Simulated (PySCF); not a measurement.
CAuO, doublet, geometry from GFN2-xTB (such geometries of metal compounds can be far from the true shape) (the multiplicity is a formal guess) (core potentials on Au).

Here is a job for PySCF.
```python
from pyscf import gto, scf, dft

mol = gto.M(
    atom='''
Au   -0.22153076   -0.21877232   -0.20724330
O     1.67990417    1.20170291    1.42540504
C     0.67694946    1.27823174    0.82816337
''',
    basis='def2-sv(p)',
    ecp={'Au': 'def2-sv(p)'},
    spin=1,
    verbose=3,
)

mf = dft.UKS(mol)
mf.xc = 'r2scan'
mf.kernel()
```

Question: Estimate the dipole moment that R2SCAN/def2-SV(P) (PySCF) returns for this input.

Answer: 0.49 D

Question: What is the computed number of basis functions (R2SCAN/def2-SV(P))?

Answer: 53

Question: What is the computed nuclear repulsion energy (R2SCAN/def2-SV(P))?

Answer: 79.3540 Eh

Question: Predict the total energy from R2SCAN/def2-SV(P).

Answer: -248.9436 Eh

Question: Estimate the HOMO energy that R2SCAN/def2-SV(P) returns for this input.

Answer: -5.65 eV

Question: What is the computed Mulliken (on the basis functions themselves) charges in atom order (R2SCAN/def2-SV(P))?

Answer: Au1 0.05, O2 -0.06, C3 0.01

These values belong to the state on which the SCF converged, which isn't shown to be the lowest.
